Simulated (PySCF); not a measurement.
Precursor series Zr Cl-OCH3. All species are isolated molecules in the gas phase. One relaxed conformer stands for each flexible species; it need not be the lowest.

Level of theory: PBE-D3(BJ)/def2-TZVP // r2SCAN-D4/def2-SVP (PySCF 2.14.0). 

```csv
species,coordination number,charge on the central atom (Mulliken) (e),HOMO (eV),mean distance from the central atom to its bonded neighbours (Å)
0 of 4 Cl replaced by OCH3,[?],1.20,[?],2.330
1 of 4 Cl replaced by OCH3,4,1.29,-7.71,[?]
2 of 4 Cl replaced by OCH3 ([Zr(Cl)2(OCH3)2]),4,1.37,-7.10,2.140
4 of 4 Cl replaced by OCH3 ([Zr(OCH3)4]),4,1.50,[?],1.939
```

Problem. Fill in the missing entries.

Solution. 
- 0 of 4 Cl replaced by OCH3, coordination number: 4
- 0 of 4 Cl replaced by OCH3, HOMO (eV): -8.34
- 1 of 4 Cl replaced by OCH3, mean distance from the central atom to its bonded neighbours (Å): 2.236
- 4 of 4 Cl replaced by OCH3 ([Zr(OCH3)4]), HOMO (eV): -6.01
